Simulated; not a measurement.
Reaction R1 → P1 + P2, each structure at its B3LYP-D3(BJ)/def2-SVP stationary point, reached from a drawn start (curvature not checked).
R1, Cl3Y (SMILES [Cl][Y]([Cl])[Cl]) (charge 0, multiplicity 1, Z-matrix in Å and degrees):
```
Y
Cl 1 2.4482
Cl 1 2.4482 2 120.00
Cl 1 2.4482 2 120.00 3 -179.74
```
P1, Cl2Y (SMILES [Cl][Y][Cl]) (charge 0, multiplicity 2):
```xyz
3

Y      0.00312     0.00427    -0.71068
Cl     2.18845    -0.00587     0.36484
Cl    -2.19147     0.00160     0.34584
```
P2: Cl atom, charge 0, multiplicity 2.

P less R. No zero-point or thermal terms; singlets are restricted closed shells; open shells are unrestricted; no spin–orbit coupling. The spin states of the d-block species are the ones drawn and need not be the lowest.

Frozen-core correlation throughout.

Run with an electronic-structure code (Gaussian basis) for Hartree–Fock, density functionals and correlated methods. No computed number here is a measurement. Elements past Kr take the def2 small-core potentials, without spin–orbit coupling.

Question: Estimate the reaction energy that SCS-MP2/def2-TZVPP returns for this input.

Answer: 521 kJ/mol

Question: Predict the reaction energy from HF/def2-TZVPP.

Answer: 415 kJ/mol

Question: Predict the reaction energy from CCSD(T)/def2-QZVPP.

Answer: 523 kJ/mol

The program is a code for electronic structure.
